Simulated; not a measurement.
Input (wB97X-V/def2-TZVPD):

Input:
```yaml
crystal:
  periodic: [false, false, false]
  atoms:
    - {symbol: Al, position_ang: [-0.00000000, -0.00000000, -0.11870982]}
    - {symbol: H, position_ang: [0.00000000, 0.00000000, 1.54322771]}
basis:
  gaussian:
    orbitals: def2-TZVPD
hamiltonian:
  xc: {name: wB97X-V}
magnetization: {spin_polarized: true, initial_magnetization: 2}
```

End of the output:

```
integrals: 0.01 GiB planned
324 factors; their error is unknown
integrals: 0.05 GiB planned
117 factors; integrals over basis functions are off by at most 5.7e-5 eV
mean field: 0.18 GiB planned
mean field evaluation 1: about -6608.2658 eV, gradient 4.5e0 eV
mean field evaluation 2: about -6608.5548 eV, gradient 1.6e0 eV
mean field evaluation 4: about -6608.6168 eV, gradient 3.6e-1 eV
mean field evaluation 8: about -6608.6319 eV, gradient 6.1e-2 eV
mean field evaluation 16: about -6608.6321 eV, gradient 2.5e-5 eV
mean field -6608.63206522 eV, -242.8627489051 hartree, gradient 2.5e-5 eV, S^2 2.005388; 0 other end points of the search recorded, 0 dependent functions left out
reference -6608.63206633 eV, -242.8627489458 hartree; 8, 6 occupied and 44, 46 virtual orbitals, 324 factors
Total energy: -6608.63206633 eV, -242.8627489458 hartree
```

This state (charge 0, triplet) is run at the relaxed geometry of the species with charge 0 and multiplicity 1, and is a spin state other than that species' own.
